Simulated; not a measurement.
Reactions of CH$_{9}$AlSiSn (`[CH3][AlH][SnH2][SiH3]`).

Program: an electronic-structure code. Geometries: PBE0-D4/def2-TZVP. ΔE: electronic, gas phase. CCSD(T)/CBS is the MP2 limit (def2-TZVPP, def2-QZVPP) plus CCSD(T) − MP2 in def2-TZVPP, frozen cores. This one scheme is used for every species. Elements past krypton have def2 core potentials. For Br, Sn outer-core shells are correlated without core-valence functions, which leaves a few kJ/mol of doubt a bond. Scalar relativity is left out up to krypton. One conformer a species, not always the lowest. Close contacts that the SMILES don't draw, and that count in the energies: Br···Al 2.67 Å in `[CH3][AlH][SiH2]Br`.

(1) Order these by ΔE at CCSD(T)/CBS, lowest first. (Estimate.)
A. `[CH3][AlH][SnH2][SiH3]` + `NC[SiH3]` → `[CH3][AlH][NH]C[SiH3]` + `[SiH3][SnH3]`
B. `[CH3][AlH][SnH2][SiH3]` + `CC(=N)Cl` → `C/C(Cl)=N\[SiH3]` + `[CH3][AlH][SnH3]`
C. `[CH3][AlH][SnH2][SiH3]` + `C[SiH2]N[SiH3]` → `[CH3][AlH][NH][SiH2]C` + `[SiH3][SnH2][SiH3]`
D. `[CH3][AlH][SnH2][SiH3]` + `C[SiH3]` → `[CH3][AlH][SiH2]C` + `[SiH3][SnH3]`
E. `[CH3][AlH][SnH2][SiH3]` + SiH₄ → `[SiH3][SnH2][SiH3]` + `[CH3][AlH2]`
F. `[CH3][AlH][SnH2][SiH3]` + `BO` → `B[O][AlH][CH3]` + `[SiH3][SnH3]`
G. `[CH3][AlH][SnH2][SiH3]` + `[SiH3]N[SiH2]Br` → `[SiH3][NH][SnH2][SiH3]` + `[CH3][AlH][SiH2]Br`
H. `[CH3][AlH][SnH2][SiH3]` + `CC[SiH2]S` → `[CH3][AlH][SiH2]S` + `C[CH2][SnH2][SiH3]`

Largest T1 diagnostic: 0.014, for `BO`.

Answers

(1) F (-21.7 kcal/mol), A (-11.3 kcal/mol), C (-8.9 kcal/mol), B (+1.3 kcal/mol), E (+5.4 kcal/mol), D (+13.6 kcal/mol), H (+15.6 kcal/mol), G (+25.0 kcal/mol).

Wall times of runs on species here (5 to 15 atoms): PBE0-D4/def2-TZVPP single point (22 runs), 0.45 to 6 s each on 2 to 4 threads, plus one NVIDIA H100 GPU for one of the runs; PBE0-D4/def2-TZVP vibrational analysis (17 runs), 9 s to 2.6 min each on 2 to 4 threads. They ran on various AMD EPYC, Arm Neoverse and Intel Xeon processors (where recorded). Some hosts and some GPUs were shared, so the times are rough. The program was a development build.
